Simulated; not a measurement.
The gradient vanishes at this geometry of CH3AlO (point group Cs).

```xyz
6

C      0.6300     0.1176     0.0018
Al    -1.2095    -0.2296    -0.0482
O      1.7854     0.3120    -0.5144
H     -1.5821    -1.7477     0.2574
H     -2.1089     1.0729     0.1291
H      2.4852     0.4748     0.1744
```
Charge 0, spin multiplicity 1.

Question: A frequency calculation with PBE/def2-TZVP, restricted as run follows. What does it show?

Answer: Minimum. Harmonic wavenumbers (cm⁻¹): 150, 194, 440, 469, 541, 682 (the lowest ones). Another start of this set ends 408.2 kJ/mol lower at this level (C[O][Al]; C3v). The multiplicity was held at 1; other spin states were not compared, and one may lie lower.
